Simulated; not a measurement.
Reactions of CH₇OSbSi, SMILES `[OH][SbH][CH2][SiH3]`.

Computed with an electronic-structure code on PBE0-D4/def2-TZVP structures; ΔE is electronic, products minus reactants. CCSD(T)/CBS is the MP2 limit (def2-TZVPP, def2-QZVPP) plus CCSD(T) − MP2 in def2-TZVPP, frozen cores. This one scheme is used for every species. Functionals use def2-TZVPP. B3LYP here is the variant with VWN-RPA as its local correlation; programs differ in this. def2 core potentials past Kr. For Ge, Sb, Sn outer-core shells are correlated without core-valence functions, which leaves a few kJ/mol of doubt a bond. Scalar relativity is left out up to krypton. Each species was taken in one conformer, which may not be the lowest.

| reaction | B3LYP-D4 (kJ/mol) | PBE0-D4 (kJ/mol) | ωB97X-V (kJ/mol) | MP2/CBS(def2) (kJ/mol) | CCSD(T)/CBS(def2) (kJ/mol) |
| --- | --- | --- | --- | --- | --- |
| `[OH][SbH][CH2][SiH3]` + `Cl[SiH]1CN1` → `[SiH3][C@@H]1N[Si@H]1Cl` + `[CH3][SbH][OH]` | 2 | 3 | 3 | 3 | 2 |
| `[OH][SbH][CH2][SiH3]` + NH₃ → `[NH2][SbH][OH]` + `C[SiH3]` | -11 | -7 | -13 | -4 | -6 |
| `[OH][SbH][CH2][SiH3]` + `[AlH2][SiH3]` → `[AlH2][SiH2]C[SiH3]` + `[OH][SbH2]` | -10 | -22 | -14 | -5 | -8 |
| `[OH][SbH][CH2][SiH3]` + `N=C[SiH2]N` → `N[SiH2][SbH][OH]` + `N=CC[SiH3]` | -18 | -26 | -16 | -11 | -11 |
| `[OH][SbH][CH2][SiH3]` + `CCBO` → `CCBO[SiH3]` + `[CH3][SbH][OH]` | -81 | -70 | -79 | -78 | -78 |
| `[OH][SbH][CH2][SiH3]` + `OC1C[SiH2]1` → `[OH][SbH][OH]` + `[SiH3]CC1C[SiH2]1` | -82 | -78 | -81 | -91 | -84 |
| `[OH][SbH][CH2][SiH3]` + `C[NH][GeH3]` → `C[N]([SiH3])[GeH3]` + `[CH3][SbH][OH]` | -50 | -44 | -49 | -51 | -49 |
| `[OH][SbH][CH2][SiH3]` + `O=CO` → `[OH][SbH2]` + `O=COC[SiH3]` | 91 | 97 | 90 | 117 | 104 |
| `[OH][SbH][CH2][SiH3]` + `[CH3][GeH2][CH](F)F` → `F[CH](F)[GeH2][SiH3]` + `C[CH2][SbH][OH]` | 23 | 19 | 26 | 34 | 28 |
| `[OH][SbH][CH2][SiH3]` + `[OH][SnH2][OH]` → `[OH][SnH2][O][SiH3]` + `[CH3][SbH][OH]` | -99 | -89 | -97 | -98 | -98 |

Largest T1 diagnostic: 0.016, for `O=CO`.

Wall-clock times of runs on species here (4 to 15 atoms): PBE0-D4/def2-TZVPP single point (27 runs), 0.46 to 20 s each on 2 to 4 threads; wB97X-V/def2-TZVPP single point (27 runs), 1.9 to 31 s each on 2 to 4 threads; PBE0-D4/def2-TZVP relaxation (27 runs), 2.4 s to 3 min each on 2 to 4 threads, plus one NVIDIA H100 GPU for one of the runs; PBE0-D4/def2-TZVP vibrational analysis (21 runs), 7.5 s to 9.5 min each on 2 to 4 threads. They ran on various AMD EPYC, Arm Neoverse and Intel Xeon processors (where recorded). Some hosts and some GPUs were shared with other jobs. The program was a development build.
